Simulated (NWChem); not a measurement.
System: CH₄BF₃O; SMILES of its parts CO.FB(F)F

Input file for NWChem:

```
start job
memory heap 200 mb stack 900 mb global 1100 mb
geometry units angstroms noautosym nocenter noautoz
  B     -0.091657     0.637512    -0.001035
  F      0.960311     1.460167     0.212968
  F     -1.103650     0.685845     0.886576
  F     -0.465391     0.500112    -1.298314
  C     -0.073360    -2.036269    -0.048786
  O      0.631820    -0.859472     0.345328
  H     -0.186258    -2.078824    -1.140984
  H     -1.061222    -1.967874     0.420763
  H      0.454680    -2.920787     0.331401
  H      1.532843    -0.839652    -0.005580
end
basis spherical
  B library pcsseg-1
  F library pcsseg-1
  C library pcsseg-1
  O library pcsseg-1
  H library pcsseg-1
end
dft
  xc bhlyp
  iterations 150
end
property
  shielding
end
task dft property
```

Structure relaxed at the PBE0/def2-SVP level.

GIAO values for the isolated, static molecule; σ is the absolute isotropic shielding, δ = σ(reference) − σ with the isolated reference molecule computed at the same levels (11B: boron trifluoride, 13C: tetramethylsilane, 19F: trichlorofluoromethane, 1H: tetramethylsilane, 17O: water).

Atoms are numbered as in the input.

**Question.** Give the results of this calculation. (BHandHLYP/pcSseg-1, GIAO.) Quantities: δ B1 (ppm); δ F2 (rotor mean) (ppm); δ C5 (ppm); δ O6 (ppm); δ H7 (rotor mean) (ppm); δ H10 (ppm).

**Answer.** 
```yaml
"δ B1 (ppm)": -11.5
"δ F2 (rotor mean) (ppm)": -143.8
"δ C5 (ppm)": 52.3
"δ O6 (ppm)": 50.3
"δ H7 (rotor mean) (ppm)": 3.76
"δ H10 (ppm)": 2.23
```
